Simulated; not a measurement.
Np16+, configuration [Xe] 4f14 5d9. All-electron calculation, scalar-relativistic Kohn-Sham, PBE, spin-polarised, spherical densities, finite nucleus; open shells are filled with parallel spins first (spin-orbit coupling, left out, can overturn this in heavy ions); Fermi nuclear charge, rms radius 5.7436 fm. Program: a radial shooting solver on a logarithmic mesh with Libxc functionals.

Normalised radial functions P(r) = r R(r), r in bohr:

```
   r/bohr * 4f down, o 5s up, + 5p down (the largest magnitude, 1.77, reaches the edge; | marks zero, & curves that meet)
0.0007065                             & o
  0.00092                             & o
 0.001208                             &  o
 0.001572                             &  o
 0.002064                             &   o
 0.002709                             &   o
 0.003528                             *+  o
  0.00463                             *+   o
 0.006029                             *+  o
 0.007914                             * + o
  0.01031                             *  &
  0.01353                             *o  +
  0.01775                           o *    +
  0.02312                         o   *     +
  0.03035                       o     *     +
  0.03951                      o      |*   +
  0.05186                         o   | &
  0.06808                          +  | o*
  0.08864                     +       |     * o
   0.1164                    +        |        o *
   0.1515                         +   |  o             *
   0.1989                    o        |     +                *
    0.261               o             |            +             *
   0.3399                        o    |       +                 *
   0.4461                      +      |            o      *
   0.5809         +                   |           *          o
   0.7625        +                    |    *             o
   0.9929                +            | *       o
    1.303                        +    *  o
    1.711                            +&
    2.228                             &
```

4f down: eigenvalue -684.75 eV, 0 radial nodes, <r> = 0.345 bohr, 90 % of the charge inside 0.533 bohr. 5s up: eigenvalue -605.04 eV, 4 radial nodes at r = 0.0151, 0.0624, 0.162, 0.366 bohr, <r> = 0.644 bohr, 90 % of the charge inside 0.905 bohr. 5p down: eigenvalue -492.46 eV, 3 radial nodes at r = 0.0588, 0.168, 0.397 bohr, <r> = 0.716 bohr, 90 % of the charge inside 1.01 bohr.

Run time: the calculation behind this took 0.23 s of wall time on one thread (processor not recorded).
